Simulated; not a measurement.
Results of a calculation; reference values are marked as such.
The americium ion Am72+, 23 electrons, occupied as [Ar] 3d5. Level of theory: scalar-relativistic Kohn-Sham, LB94 model potential, spin-polarised, spherical densities, finite nucleus; open shells are filled with parallel spins first (spin-orbit coupling, left out, can overturn this in heavy ions); Fermi nuclear charge, rms radius 5.9048 fm (a radial shooting solver on a logarithmic mesh with Libxc functionals).

Unscreened Slater integrals over Kohn-Sham orbitals (cm^-1). They are taken over the spin-up orbitals. Empty in this configuration: 4s.

integral,value
"F0(3d,3d)",1590600
"F2(3d,3d)",821260
"F4(3d,3d)",531060
"F0(3d,3p)",1482600
"F2(3d,3p)",711030
"G1(3d,3p)",760370
"G3(3d,3p)",508920
"F0(3d,3s)",1501600
"G2(3d,3s)",626360
"F0(3d,2p)",2014800
"F2(3d,2p)",606910
"G1(3d,2p)",572210
"G3(3d,2p)",329130
"F0(3d,4s)",938870
"G2(3d,4s)",95523
"F0(3p,3p)",1422200
"F2(3p,3p)",707260
"F0(3p,3s)",1434800
"G1(3p,3s)",935240
"F0(3p,2p)",1890300
"F2(3p,2p)",481430
"G0(3p,2p)",195710
"G2(3p,2p)",215460
"F0(3p,4s)",920670
"G1(3p,4s)",99450
"F0(3s,3s)",1451100
"F0(3s,2p)",1894200
"G1(3s,2p)",199660
"F0(3s,4s)",924530
"G0(3s,4s)",76432
"F0(2p,2p)",3930800
"F2(2p,2p)",1842700
"F0(2p,4s)",1067200
"G1(2p,4s)",61105
"F0(4s,4s)",755160

Derived for the open shells (J is the average intra-shell exchange parameter used in DFT+U). 3d: Racah B = F2/49 - 5 F4/441 = 10740 cm^-1, C = 35 F4/441 = 42150 cm^-1, C/B = 3.92, F4/F2 = 0.647, J = (F2 + F4)/14 = 96590 cm^-1.

Timing: the calculation behind this took 0.18 s (wall time) on one thread (processor not recorded).
